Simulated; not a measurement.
The astatine anion At-, [Rn], held by a Watson sphere: a shell of charge +1 at radius R that stands for the Madelung well of a crystal (potential energy -1/R inside, -1/r outside, in hartree with lengths in bohr). Method: scalar-relativistic Kohn-Sham, r2SCAN, spin-polarised, spherical densities, finite nucleus; meta-GGA in the generalised Kohn-Sham scheme; Fermi nuclear charge, rms radius of each element as measured or else 0.836 A^(1/3) + 0.57 fm; computed with a radial shooting solver on a logarithmic mesh with Libxc functionals.

R (bohr)  e(5d) (eV)  e(6s) (eV)  e(6p) (eV)  <r> 6p (bohr)  sum of <r^2> (bohr^2)  X-ray form factor at sin(theta)/lambda = 0.3 1/angstrom
3.39         -39.430     -19.287      -6.836          2.706                  87.59                                                   63.667
3.42         -39.405     -19.254      -6.807          2.709                  87.71                                                   63.668
3.79         -39.098     -18.862      -6.449          2.740                  89.10                                                   63.680
5.04         -38.120     -17.749      -5.342          2.806                  92.22                                                   63.694
5.9          -37.535     -17.137      -4.718          2.827                  93.36                                                   63.696

Time and hardware: 5 timed runs behind this took 0.25 to 0.26 s of wall time each (median 0.25 s), on one thread (processor not recorded).
